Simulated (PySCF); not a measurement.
Intended: BF3 (SMILES FB(F)F), singlet, at a GFN2-xTB geometry, PySCF with CCSD/6-31G.

PySCF was given this input:
```python
from pyscf import gto, scf, cc

mol = gto.M(
    atom='''
B    -0.000000    0.000000   -0.000000
F    -0.006598    1.300362   -0.000881
F     1.129442   -0.644465    0.003252
F    -1.122844   -0.655897   -0.002371
''',
    basis='6-31g',
    charge=0,
    spin=0,
    verbose=4,
)

mf = scf.RHF(mol)
mf.max_cycle = 2
mf.kernel()

mycc = cc.CCSD(mf)
mycc.kernel()
print('E(CCSD) = %.10f' % mycc.e_tot)
```

Output, abridged:

```
damping factor = 0
level_shift factor = 0
DIIS = <class 'pyscf.scf.diis.CDIIS'>
diis_start_cycle = 1
diis_space = 8
diis_damp = 0
SCF conv_tol = 1e-09
SCF conv_tol_grad = None
SCF max_cycles = 2
direct_scf = True
direct_scf_tol = 1e-13
Set gradient conv threshold to 3.16228e-05
Initial guess from minao.
init E= -323.602552322456
  HOMO = -0.63795508919111  LUMO = 0.142827689154516  gap/eV = 21.24618
cycle= 1 E= -322.990295971202  delta_E= 0.612  |g|= 0.639  |ddm|= 1.86
  HOMO = -0.620781355847289  LUMO = 0.137805934315987  gap/eV = 20.64221
cycle= 2 E= -323.064851188949  delta_E= -0.0746  |g|= 0.33  |ddm|= 0.713
SCF not converged.
SCF energy = -323.064851188949

******** <class 'pyscf.cc.ccsd.CCSD'> ********
CC2 = 0
CCSD nocc = 16, nmo = 36
max_cycle = 50
direct = 0
conv_tol = 1e-07
conv_tol_normt = 1e-05
diis_space = 6
diis_start_cycle = 0
diis_start_energy_diff = 1e+09
Init t2, MP2 energy = -323.4899738935  E_corr(MP2) -0.425122704551214
Init E_corr(CCSD) = -0.445306563002408
cycle = 1  E_corr(CCSD) = -0.415797225238089  dE = 0.0295093378  norm(t1,t2) = 0.0757549
cycle = 2  E_corr(CCSD) = -0.431054578880011  dE = -0.0152573536  norm(t1,t2) = 0.0193088
cycle = 3  E_corr(CCSD) = -0.4300487060912  dE = 0.00100587279  norm(t1,t2) = 0.00924348
cycle = 4  E_corr(CCSD) = -0.431648385040167  dE = -0.00159967895  norm(t1,t2) = 0.00330156
cycle = 5  E_corr(CCSD) = -0.431617952486473  dE = 3.04325537e-05  norm(t1,t2) = 0.000405564
cycle = 6  E_corr(CCSD) = -0.431572877736803  dE = 4.50747497e-05  norm(t1,t2) = 0.000148038
cycle = 7  E_corr(CCSD) = -0.431568250334853  dE = 4.62740195e-06  norm(t1,t2) = 2.68623e-05
cycle = 8  E_corr(CCSD) = -0.431568503117776  dE = -2.52782923e-07  norm(t1,t2) = 7.54041e-06
cycle = 9  E_corr(CCSD) = -0.43156843105099  dE = 7.20667856e-08  norm(t1,t2) = 1.68777e-06
CCSD converged
E(CCSD) = -323.4964196200003  E_corr = -0.4315684310509902
E(CCSD) = -323.4964196200
```

**Question.** Find the mistake and give the fix.

**Answer.** max_cycle is too small for the SCF. The run doesn't converge: `SCF not converged.`. Mend: leave the default of 50.
```diff
 mf = scf.RHF(mol)
-mf.max_cycle = 2
 mf.kernel()
```
The mended run converges to -323.49831 Eh.
